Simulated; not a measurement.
Program: an electronic-structure code.

The input (input.yaml):

```yaml
crystal:
  periodic: [false, false, false]
  atoms:
    - { symbol: C, position_ang: [-0.810724, 0.783982, -0.666562] }
    - { symbol: "N", position_ang: [0.12254, 0.528049, 0.455647] }
    - { symbol: Si, position_ang: [0.26984, -1.238521, 0.872385] }
    - { symbol: Al, position_ang: [0.582079, -0.438506, -1.3228] }
    - { symbol: H, position_ang: [-1.863812, 0.534654, -0.465267] }
    - { symbol: H, position_ang: [-0.725701, 1.822753, -1.019949] }
    - { symbol: H, position_ang: [0.32211, 1.294355, 1.096529] }
    - { symbol: H, position_ang: [-0.969921, -1.794845, 1.512432] }
    - { symbol: H, position_ang: [1.376402, -1.33483, 1.876264] }
    - { symbol: H, position_ang: [1.780288, -0.208191, -2.33558] }
magnetization:
  spin_polarized: true
basis:
  gaussian: { orbitals: def2-SVP }
hamiltonian:
  xc: pbe0
neb:
  order_check: false
  images: 5
  f_tol: 0.05
  max_iterations: 8
  final_atoms:
    - { symbol: H, position_ang: [1.74948519, -0.80118462, -2.80046005] }
    - { symbol: H, position_ang: [1.09552715, -0.94140004, 1.98308007] }
    - { symbol: H, position_ang: [-0.80355549, -2.03001616, 1.11162715] }
    - { symbol: H, position_ang: [-0.27791467, 1.23780039, 1.27719378] }
    - { symbol: H, position_ang: [-0.58125373, 1.93766558, -1.13173089] }
    - { symbol: H, position_ang: [-1.59416695, 0.48187729, 0.66847722] }
    - { symbol: Al, position_ang: [0.91686313, -0.36740636, -1.52618506] }
    - { symbol: Si, position_ang: [0.31909129, -1.11177184, 0.70305429] }
    - { symbol: "N", position_ang: [-0.57733802, 0.57598985, 0.54975743] }
    - { symbol: C, position_ang: [-0.16363689, 0.9673459, -0.83171494] }
  initial_path: idpp
```

Launched with:

```bash
$ dft run input.yaml --threads 2 --pin off --max-ram 3072MiB --backend cpu --events-out ev --progress --plain --runs-dir out
```

Problem. What does the program answer?

Solution. The input was rejected before any iteration.

```
Error: 8 input errors — fix all and re-run
  1. invalid value for `neb.final_atoms`: atom 0 is H but atom 0 of crystal.atoms is C — the final endpoint must list the same atoms in the same order
  2. invalid value for `neb.final_atoms`: atom 1 is H but atom 1 of crystal.atoms is N — the final endpoint must list the same atoms in the same order
  3. invalid value for `neb.final_atoms`: atom 2 is H but atom 2 of crystal.atoms is Si — the final endpoint must list the same atoms in the same order
  4. invalid value for `neb.final_atoms`: atom 3 is H but atom 3 of crystal.atoms is Al — the final endpoint must list the same atoms in the same order
  5. invalid value for `neb.final_atoms`: atom 6 is Al but atom 6 of crystal.atoms is H — the final endpoint must list the same atoms in the same order
  6. invalid value for `neb.final_atoms`: atom 7 is Si but atom 7 of crystal.atoms is H — the final endpoint must list the same atoms in the same order
  7. invalid value for `neb.final_atoms`: atom 8 is N but atom 8 of crystal.atoms is H — the final endpoint must list the same atoms in the same order
  8. invalid value for `neb.final_atoms`: atom 9 is C but atom 9 of crystal.atoms is H — the final endpoint must list the same atoms in the same order
```

Cost: the PBE0/def2-SVP path search behind this (10 atoms in its input) lasted 0.03 s of wall time on 2 threads of Arm Neoverse V1. The host was shared, and the program was a development build.
